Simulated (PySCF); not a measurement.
A GIAO shielding run with PySCF 2.14.0 with density-fitted response routines (density fitting, scalar relativity only through the core potential, gas phase) on In(SeMe2)Cl3 (C[Se](C)->[In]([Cl])([Cl])[Cl], C$_{2}$H$_{6}$Cl$_{3}$InSe):

```
$ OMP_NUM_THREADS=1 python probes_run.py task.json out

{"job": {"kind": "nmr", "xc": "PBE0", "basis": {"default": "pcSseg-1", "In": "def2-TZVP"}}, "charge": 0, "multiplicity": 1}
In     0.812971     0.715038    -1.787058
Se     0.464884     0.657176     0.917878
C      0.780592    -1.247396     1.119185
C     -1.471312     0.634711     0.752184
H      0.285227    -1.777445     0.294252
H      0.407773    -1.572914     2.097961
H      1.867428    -1.392407     1.059543
H     -1.756246    -0.143448     0.031136
H     -1.917521     0.460574     1.738851
H     -1.757074     1.621698     0.364138
Cl     3.123558     0.531763    -2.126932
Cl    -0.365725     2.705804    -2.203599
Cl    -0.443915    -1.245254    -2.235337
```

Hardware: 1 thread of an Arm Neoverse V1, shared host. The job also computes population analyses, field gradients.

Q: How large is the calculation?

A: 124 electrons, 227 basis functions and 1297 auxiliary functions.

Q: How long does it take, and how much memory does it need?

A: 77 s of wall time, with 13 SCF cycles and 5 response iterations; peak memory 1.3 GiB. Times on a shared host scatter by some tens of per cent.

Q: And these other runs on the same molecule and hardware: GIAO shielding at wB97X-D/pcSseg-1 (def2-TZVP on In)?

A: wB97X-D/pcSseg-1 (def2-TZVP on In): 227 functions, 87 s.
